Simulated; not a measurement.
Exchange energies: the exact (Fock) value of the Kohn-Sham orbitals and density-functional approximations, as 100 (|E| - |E exact|)/|E exact|, negative where the magnitude is too small. Species: He [He]; Te4+ [Kr] 4d10 5s2; Yb+ [Xe] 4f14 6s1; Mo [Kr] 4d5 5s1; Cn [Rn] 5f14 6d10 7s2. All-electron calculation, non-relativistic Kohn-Sham, PBE, spin-polarised, spherical densities, point nucleus. Program: a radial shooting solver on a logarithmic mesh with Libxc functionals. Every spin shell is full or empty, so the densities are truly spherical. Functionals are evaluated on that one density, not self-consistently.

functional             He      Te4+       Yb+        Mo        Cn
exact (hartree)  -1.01337  -167.601  -275.707  -119.804  -595.266
LDA                -13.63     -4.80     -3.80     -5.17     -3.28
revPBE              +0.66     -0.28     +0.02     -0.23     -0.29
OPTX                +0.35     +1.28     +2.00     +1.07     +2.25
B86b                +0.16     -0.01     +0.29     +0.06     -0.06
TPSS                +0.66     -0.30     -0.13     -0.17     -0.52
revTPSS             +0.58     -0.92     -0.65     -0.84     -0.90
MS2                 +0.90     -0.59     -0.40     -0.48     -0.71
TASK                +0.68     -2.21     -1.78     -2.31     -1.62

Time and hardware: 5 timed runs behind this needed 0.07 to 0.32 s of wall time each (median 0.18 s), on one thread (processor not recorded).
